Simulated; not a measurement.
C2H7NSi can be A, `CC[Si]N`, or B, `CC1N[SiH2]1`.

Computed with an electronic-structure code on PBE0-D4/def2-TZVP structures; ΔE is electronic, products minus reactants. CCSD(T)/CBS is the MP2 limit (def2-TZVPP, def2-QZVPP) plus CCSD(T) − MP2 in def2-TZVPP, frozen cores. DFT in def2-TZVPP. B3LYP here is the variant with VWN-RPA as its local correlation; programs differ in this. Each species was taken in one conformer, which may not be the lowest.

Q: Which is lower in electronic energy at CCSD(T)/CBS, and by how much? (An estimate is asked.)

A: the program gave: A, by 96.1 kJ/mol.

Q: Give E(B) − E(A) in kJ/mol with B2PLYP, PBE-D4, r2SCAN-D4, BLYP-D4, B3LYP-D4, CCSD(T)/def2-TZVPP, CCSD/def2-TZVPP. (Best estimate.)

A: Computed: B2PLYP 95.3, PBE-D4 89.6, r2SCAN-D4 82.4, BLYP-D4 102.8, B3LYP-D4 100.4, CCSD(T)/def2-TZVPP 97.1, CCSD/def2-TZVPP 99.2. None reverses the order clearly.

Q: Does the order hold for the free energy at 298.15 K (harmonic terms from PBE0-D4)? (Estimate.)

A: Computed: Yes: G(B) − G(A) = +86.8 kJ/mol, for one conformer each.

Largest T1 diagnostic: 0.013.

Leaving LDA and LC-ωPBE aside and taking each functional with its dispersion term where it has one, the values spread over 20.4 kJ/mol, from r2SCAN-D4 to BLYP-D4. LDA lies −3.4 kJ/mol from PBE without D4. At CCSD(T), def2-SVP lies +3.3 kJ/mol from the extrapolated value and def2-TZVPP +1.0 kJ/mol.

Wall times of runs on species here (11 atoms): BLYP-D4/def2-TZVPP single point (2 runs), 3.1 to 3.3 s each; PBE0-D4/def2-TZVPP single point (2 runs), 4.2 to 4.4 s each; MP2/def2-QZVPP single point (2 runs), 32 to 43 s each; CCSD(T)/def2-TZVPP single point (2 runs), 98 s to 8 min each. They ran on 2 threads of Arm Neoverse V1 (where recorded). Some hosts were shared with other jobs. The program was a development build.
